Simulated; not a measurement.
Values are calculated unless marked as measured or tabulated.
Species: Fr+. Configuration: [Hg] 6p5 7s1 (not the ground configuration). Code: a radial shooting solver on a logarithmic mesh with Libxc functionals. Model: scalar-relativistic Kohn-Sham, PBE, spin-unpolarised, spherical densities, finite nucleus; Fermi nuclear charge, rms radius 5.6951 fm.

Normalised radial functions P(r) = r R(r), r in bohr:

r              5s       5p
0.002862   0.2192   0.0217
0.003973   0.2475   0.0363
0.005471   0.2618   0.0593
0.007534   0.2501   0.0948
0.01038    0.1961   0.1468
0.01429    0.0849   0.2162
0.01968   -0.0837   0.2951
0.0271    -0.2741   0.3566
0.03732   -0.3944   0.3472
0.05139   -0.3138   0.1996
0.07077    0.0312  -0.1049
0.09825    0.4661  -0.4370
0.1353     0.5049  -0.4603
0.1863    -0.0993   0.0220
0.2566    -0.7651   0.6391
0.3534    -0.4877   0.5857
0.4866     0.6579  -0.3224
0.6701     1.3923  -1.1871
0.9229     1.0784  -1.1893
1.271      0.4194  -0.6170
1.75       0.0806  -0.1728
2.41       0.0067  -0.0239
3.346      0.0002  -0.0012
4.608      0.0000  0.0000
6.345      0.0000  0.0000
8.738      0.0000  0.0000
12.03      0.0000  0.0000

5s: eigenvalue -231.23 eV, 4 radial nodes at r = 0.0170, 0.0692, 0.179, 0.410 bohr, <r> = 0.750 bohr, 90 % of the charge inside 1.06 bohr. 5p: eigenvalue -153.24 eV, 3 radial nodes at r = 0.0642, 0.184, 0.442 bohr, <r> = 0.847 bohr, 90 % of the charge inside 1.21 bohr.

Run time: the calculation behind this took 0.17 s on one thread (processor not recorded).
